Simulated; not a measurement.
Results of a calculation; reference values are marked as such.
Q: All-electron atom: the actinium ion Ac39+ in [Kr] 4d10 4f4. Level of theory: non-relativistic Kohn-Sham, TPSS, spin-polarised, spherical densities, point nucleus; open shells are filled with parallel spins first (spin-orbit coupling, left out, can overturn this in heavy ions); meta-GGA in the generalised Kohn-Sham scheme; relativity is left out, which matters for an element this heavy (a radial shooting solver on a logarithmic mesh with Libxc functionals). Some entries of the table are withheld. Estimate them.

| orbital | occ. | eigenvalue (hartree) | <r^2> (bohr^2) |
|---|---|---|---|
| 1s down | 1 | -3503.766 | 0.0003856 |
| 1s up | 1 | -3503.765 | 0.0003856 |
| 2s up | 1 | -649.8176 | 0.005939 |
| 2s down | 1 | -649.8087 | 0.005939 |
| 2p up | 3 | -629.6164 | 0.004367 |
| 2p down | 3 | -629.6109 | 0.004367 |
| 3s up | 1 | -203.2844 | 0.03552 |
| 3s down | 1 | -203.0059 | 0.03547 |
| 3p up | 3 | -193.6478 | 0.03245 |
| 3p down | 3 | -193.3946 | 0.03240 |
| 3d up | 5 | -175.7807 | 0.02464 |
| 3d down | 5 | -175.5952 | 0.02458 |
| 4s up | 1 | (1) | 0.1452 |
| 4s down | 1 | (2) | 0.1456 |
| 4p up | 3 | -81.91916 | (3) |
| 4p down | 3 | -81.63476 | (4) |
| 4d up | 5 | -73.87055 | 0.1377 |
| 4d down | 5 | -73.55833 | 0.1382 |
| 4f up | 4 | -63.40208 | (5) |
| 4f down | 0 | -63.01518 | (6) |

A: 
(1) 4s up eigenvalue (hartree): -86.34132
(2) 4s down eigenvalue (hartree): -86.06648
(3) 4p up <r^2> (bohr^2): 0.1439
(4) 4p down <r^2> (bohr^2): 0.1443
(5) 4f up <r^2> (bohr^2): 0.1168
(6) 4f down <r^2> (bohr^2): 0.1176

The calculation behind this took 0.16 s of wall time on one thread (processor not recorded).
